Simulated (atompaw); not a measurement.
## Building the PAW (atompaw) potential for mercury (Hg) (LDA (PW92), scalar-relativistic).

atompaw 4.2.0.5 was run on this input:

```
Hg 80
LDA-PW scalarrelativistic loggrid 2001 logderivrange -11 5 401
6 6 5 4 0 0
6 0 1.75
6 1 0
0 0 0
c
c
c
c
v
v
c
c
c
v
v
c
c
v
v
3
1.55 1.35 1.45 1.15
n
n
y
0.65
n
y
-6.65
n
modrrkj vanderbiltortho sinc
bessel
1.55
1.30
1.45
1.55
1.55
1.55
0.65
0.65
PWSCFOUT
UPFDX 0.0125d0 UPFXMIN -7.d0 UPFZMESH 80.d0
END
```

Command:

```bash
atompaw < Hg.input > Hg.log
```

The program printed (summary file):

```
[... start of the log left out ...]
         rc =    1.5592765440662986
        irc =         1428
   rc_shape =    1.3590290880568237
    rc_vloc =    1.4557138353886383
    rc_core =    1.1523775466289246
   Vloc: truncated form - Vps(r)=A.sin(qr)/r for r<rc
   Projector type: modified RKKJ projectors + Vanderbilt ortho.
   Sinc^2 compensation charge shape zeroed at   1.3590E+00

 Number of basis functions     8
 No.   n  nodes  l      Energy         Cp coeff         Occ
  1    5    4    0   -0.8873402E+01  0.9409680E+00  0.2000000E+01
  2    6    5    0   -0.6643842E+00 -0.1184480E+02  0.1750000E+01
  3    5    3    1   -0.5066792E+01 -0.3126989E+01  0.6000000E+01
  4    6    4    1   -0.1969697E+00 -0.1430335E+03  0.0000000E+00
  5    5    2    2   -0.8983192E+00  0.9989740E+00  0.1000000E+02
  6  999    3    2    0.6500000E+00  0.1608536E-01  0.0000000E+00
  7    4    0    3   -0.7238696E+01  0.3279790E-01  0.1400000E+02
  8  999    1    3   -0.6650000E+01  0.7395739E-02  0.0000000E+00

 Eigenvalues of overlap operator (in the basis of projectors):
    1       -3.35522043E-03
    2        3.05897487E-03
    3        2.66262530E-01
    4        1.07952976E+00
    5        3.35157676E+00
    6        8.09790315E+00
    7        1.82036448E+01
    8        1.69865817E+02

The overlap operator has at least one negative eigenvalue!
It might be not positive definite...
Program is stopping.
This probably means that your projectors are too similar
or that your PAW basis is incomplete.
Advice: try to change your input parameters (f.i. : reference energies).
```

The run stopped because the overlap operator built from these waves and projectors is not positive definite.

The run took about 30 s on one core of a shared server CPU.
